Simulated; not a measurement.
Consider the formal hydrolysis of a B–Br bond: `COB(S)Br` + H₂O → `COB(O)S` + HBr.

Computed with an electronic-structure code on PBE0-D4/def2-TZVP structures; ΔE is electronic, products minus reactants. CBS: MP2 limit from def2 TZ/QZ plus the TZ coupled-cluster correction, frozen cores. This one scheme is used for every species. Functionals use def2-TZVPP. B3LYP here is the variant with VWN-RPA as its local correlation; programs differ in this. For Br outer-core shells are correlated without core-valence functions, which leaves a few kJ/mol of doubt a bond. Scalar relativity is left out up to krypton. Each species was taken in one conformer, which may not be the lowest.

```tsv
level	ΔE (kJ/mol)	difference from CCSD(T)/CBS
PBE-D4	-41.9	-1.0
r2SCAN-D4	-48.5	-7.6
PBE0-D4	-44.6	-3.7
B3LYP-D4	-50.4	-9.5
ωB97X-V	-50.7	-9.8
ωB97M-V	-50.5	-9.6
PBE	-45.0	-4.1
PBE0	-47.3	-6.4
HF/def2-TZVPP	-65.0	-24.1
SCS-MP2/def2-TZVPP	-44.8	-3.9
CCSD/def2-TZVPP	-50.8	-9.9
CCSD(T)/def2-TZVPP	-47.3	-6.4
MP2/def2-QZVPP	-35.4	5.5
SCS-MP2/def2-QZVPP	-41.7	-0.8
MP2/CBS(def2)	-32.6	8.3
CCSD/CBS(def2)	-44.4	-3.5
CCSD(T)/CBS	-40.9	0
```

Largest T1 diagnostic among the species: 0.012.

In def2-TZVPP, CCSD(T) changes the Hartree–Fock value by +17.7 kJ/mol (the triples alone add +3.5 kJ/mol) and MP2 changes it by +26.0 kJ/mol. The D4 term adds +5.3 kJ/mol with B3LYP and +2.8 kJ/mol with PBE0; it sums over pairs of atoms, weighted by their polarisabilities, and B3LYP, whose exchange is more repulsive, gets the larger term.

CCSD(T)/CBS has its own doubt, a few kJ/mol and more with outer-core shells, so smaller differences from it don't rank the levels.

Wall times of runs on species here (2 to 10 atoms): B97M-V/def2-TZVPP single point (3 runs), 0.55 to 8.5 s each on 2 to 4 threads; B3LYP-D4/def2-TZVPP single point (4 runs), 0.25 to 9.6 s each on 2 to 4 threads; wB97M-V/def2-TZVPP single point (4 runs), 0.55 to 18 s each on 2 to 4 threads; MP2/def2-QZVPP single point, 25 s on 4 threads. The processor was AMD EPYC 7R13 (where recorded). Some hosts were shared, and the program was a development build.
